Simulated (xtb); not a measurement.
xtb input (GFN1-xTB):

```bash
xtb mol.xyz --gfn 1 --sp --chrg -1 --uhf 1
```
mol.xyz:
```
3

Ge    -0.00263055    -0.00149746     0.06746787
H      0.01752085    -1.13988723    -1.10627570
H      0.06665674     1.18780607    -1.05269626
```

From its output:

```
[ERROR] Program stopped due to fatal error
-3- Single point calculation terminated
-2- xtb_calculator_singlepoint: Electronic structure method terminated
-1- scf: Self consistent charge iterator did not converge
########################################################################
```

Convergence was not reached.
